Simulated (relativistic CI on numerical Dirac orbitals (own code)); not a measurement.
# What each ingredient does to the levels of Ra¹³⁺

Base calculation: Dirac-Coulomb-Breit CI, orbitals from a KLI potential per configuration, model QED, unscaled Slater integrals.

Configurations in the expansion (outside the closed core [Kr] 4d10 4f14): 5s²5p⁶5d⁷, 5s²5p⁶5d⁶5f, 5s²5p⁵5d⁸, 5s²5p⁶5d⁶6s, 5s²5p⁶5d⁶6p, 5s²5p⁶5d⁶5g, 5s5p⁶5d⁸, 5s²5p⁶5d⁵6s6p, 5s²5p⁵5d⁷5f, 5s²5p⁶5d⁵5f6s, 5s²5p⁶5d⁶6d, 5s²5p⁶5d⁶7s, 5s²5p⁵5d⁷5g, 5s²5p⁵5d⁷6s, 5s²5p⁶5d⁶7p, 5s5p⁶5d⁷5f, 5s²5p⁶5d⁶6f, 5s²5p⁶5d⁶8s, 5s²5p⁶5d⁶8p, 5s²5p⁶5d⁶7f, 5s²5p⁶5d⁵6s², 5s²5p⁶5d⁴5f6s², 5s²5p⁶5d⁴6s²6p, 5s²5p⁶5d⁴5g6s², 5p⁶5d⁹, 5p⁵5d¹⁰. Double excitations out of closed p, d and f shells are left out; levels of such configurations are missing from the list, as are those of other unlisted configurations, and high levels can miss mixing partners. These lack a partner that the ground configuration has and come out too high: 5s²5p⁵5d⁷5f, 5s²5p⁵5d⁷5g, 5s²5p⁵5d⁷6s.

The lowest level and the first level of each name with at least 55 % of one term (blank where a level has no safe partner in the second run):

| Level | Base (cm⁻¹) | Shift (cm⁻¹) |
| --- | --- | --- |
| 5s²5p⁶5d⁷ ⁴F9/2 | 0 | 0 |
| 5s²5p⁶5d⁷ ⁴F7/2 | 45155 | -75 |
| 5s²5p⁶5d⁷ ⁴P5/2 | 62093 | -102 |
| 5s²5p⁶5d⁷ ⁴P1/2 | 67304 | -101 |
| 5s²5p⁶5d⁷ ²H11/2 | 71086 | -88 |
| 5s²5p⁶5d⁷ ²G7/2 | 78925 | -106 |
| 5s²5p⁶5d⁷ ²F5/2 | 89515 | -122 |
| 5s²5p⁶5d⁷ ²H9/2 | 118668 | -165 |
| 5s²5p⁶5d⁷ ²P1/2 | 118943 | -179 |
| 5s²5p⁶5d⁷ ²D3/2 | 119282 | -162 |
| 5s²5p⁶5d⁷ ²F7/2 | 126264 | -180 |
| 5s²5p⁶5d⁶6s ⁶D9/2 | 513174 | -742 |
| 5s²5p⁶5d⁶6s ⁶D7/2 | 552800 | -550 |
| 5s²5p⁶5d⁶6s ⁴H13/2 | 576454 | -607 |
| 5s²5p⁶5d⁶6s ⁴F3/2 | 589230 | -581 |
| 5s²5p⁶5d⁶6s ⁴P1/2 | 606202 | -657 |
| 5s²5p⁶5d⁶6s ²F5/2 | 620170 | -651 |
| 5s²5p⁶5d⁶6s ²I13/2 | 636035 | -432 |
| 5s²5p⁶5d⁶6s ²I11/2 | 640964 | -376 |

At this charge energies of transitions that change n are usually good to better than 1 %, and those within a shell (Δn = 0) to a few per cent. Terms inside the open d or f shell come out 10 to 20 % too wide with unscaled integrals. Levels and lines within the n = 5 or 6 shells can be off by up to 10 % or somewhat more, and those that change n by about 2 %, since core polarisation is missing.

Problem. One thing was changed in a second run, which moved the levels as shown. Which?
A. Breit term removed
B. only the first 3 configurations
C. configuration mixing switched off
D. one mean potential for all configurations
E. QED terms removed

Solution. D. One mean potential for all configurations. One potential for all configurations removes the relaxation of the orbitals, which moves whole configurations and changes the integrals a little.

LS names give the leading component of a level, which can be under half, so a name can repeat, a term be missing and a line seem to break the LS rules.

Of two timed runs behind this, the shorter took 7.5 s of wall time and the longer 9.4 s, on one thread of Arm Neoverse V1. The hosts were shared with other jobs, which can slow a run.
